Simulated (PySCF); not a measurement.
Complex: NH3 (SMILES N) (first 4 atoms) with CHF3 (SMILES FC(F)F); geometry from B3LYP-D3(BJ)/def2-TZVP.
(charge 0, multiplicity 1):
```xyz
9

N     -0.0733    -0.1000     0.0294
H      0.7195    -0.6063    -0.3493
H     -0.9114    -0.5810    -0.2784
H     -0.0779     0.8174    -0.4029
F      1.2854     0.4793     3.7908
C      0.0623     0.1019     3.3748
F     -0.8274     0.9987     3.8391
F     -0.2174    -1.0879     3.9382
H      0.0215     0.0382     2.2854
```

Counterpoise-corrected where a basis set is named; no monomer relaxation. Rows marked so take none.

Rows in 3-21G, 6-31G* carry no dispersion term and start afresh at each structure (6-31G* with six Cartesian d functions). MP2/6-31G* freezes PySCF's default core.

Codes used: PySCF for 3-21G rows, 6-31G* rows, M06-2X. 

Question: One of these levels gives -4.26 kcal/mol for the interaction energy. Name it.
A. M06-2X/def2-TZVPPD
B. MP2/6-31G* (no counterpoise)
C. HF/3-21G (no counterpoise)
D. HF/6-31G* (no counterpoise)

Answer: A, M06-2X/def2-TZVPPD. The others give -9.16 (HF/3-21G (no counterpoise)), -4.85 (HF/6-31G* (no counterpoise)), -5.68 (MP2/6-31G* (no counterpoise))
